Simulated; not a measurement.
PBE exchange is replaced step by step with exact exchange (0 % is PBE, 25 % PBE0; no dispersion term), basis def2-SVP. System: C₁₃H₃₀Si₁₃. The state is a singlet with charge 0. Geometry: r2SCAN-D4/def2-SVP.

Geometry of the singlet:

```xyz
56

Si    0.526    2.332   -1.780
Si   -2.965    2.090   -0.754
Si   -2.005    0.873   -4.297
Si    0.555   -1.428   -2.557
Si   -2.936   -1.664   -1.530
C    -0.446    2.480    1.456
C     2.507    2.492    0.919
C     2.340   -0.023    0.201
C     1.199    0.785    2.341
C    -0.507   -0.124    0.583
C    -0.405   -2.861    0.352
C     1.218   -1.631    1.842
C     2.547   -2.615   -0.137
Si   -1.644    2.513   -2.643
Si    0.875    3.253    0.316
Si   -2.186    3.181    1.143
Si    0.742    0.183   -0.856
Si   -2.359   -0.028    0.046
Si   -1.615   -1.283   -3.428
Si    0.924   -3.098   -0.997
Si   -2.135   -3.405   -0.219
C    -0.224    0.952    1.729
C     2.372    1.018    1.354
C     2.391   -1.436    0.847
C     1.331   -0.601    2.957
C    -0.205   -1.562    1.209
H     1.619    2.566   -2.780
H    -4.440    2.151   -1.010
H    -1.078    1.118   -5.450
H    -3.411    0.968   -4.811
H     1.648   -1.229   -3.564
H    -4.410   -1.639   -1.794
H    -0.200    2.964    2.427
H     3.303    2.595    0.160
H     2.839    3.086    1.791
H     3.241    0.113   -0.426
H     1.287    1.541    3.144
H    -0.149   -3.685    1.052
H     1.319   -2.642    2.280
H     3.342   -2.397   -0.872
H     2.890   -3.501    0.429
H    -1.905    3.880   -3.205
H     0.878    4.741    0.483
H    -2.069    4.674    1.084
H    -3.092    2.834    2.289
H    -3.171   -0.291    1.289
H    -1.857   -2.319   -4.487
H     0.949   -4.531   -1.433
H    -1.996   -4.751   -0.864
H    -3.042   -3.554    0.968
H    -0.925    0.681    2.548
H     3.290    0.783    1.933
H     3.307   -1.436    1.474
H     2.302   -0.701    3.474
H     0.540   -0.763    3.710
H    -0.907   -1.649    2.066
```

Single mean-field runs in def2-SVP are fitted with def2-universal-jkfit.

```
exact exchange (%)  HOMO (eV)  LUMO (eV)  gap (eV)
                 0      -5.45      -1.57      3.88
                 5      -5.63      -1.43      4.20
                10      -5.82      -1.29      4.53
                25      -6.40      -0.88      5.52
                35      -6.79      -0.60      6.19
                50      -7.38      -0.18      7.20
```

Fit a straight line to the column «gap (eV)» against the share of exact exchange and predict its value at 15 %.

With x = exact exchange (%) and y = gap (eV): mean x = 20.83, mean y = 5.253; Σ(x − x̄)(y − ȳ) = 124.3, Σ(x − x̄)² = 1871; slope b = 0.06644, intercept a = ȳ − b·x̄ = 3.869. The residuals of the fitted rows reach 0.01. At x = 15 the line gives 3.869 + (0.06644 × 15) = 4.87; the run gave 4.86, 0.01 less than the line.

Timing: 7 timed runs behind this (inputs of 56 atoms) took 6 to 8.5 s of wall time each (median 6.5 s), on one NVIDIA H100 GPU, with 2 threads of AMD EPYC 7R13. Launch command: `dft run in.yaml --threads 2 --pin off --events-out ev --progress --plain --max-ram 32768MiB --backend cuda --devices 0, --max-vram 18GiB`. The hosts and some GPUs were shared, so the times are rough. The program was a development build.
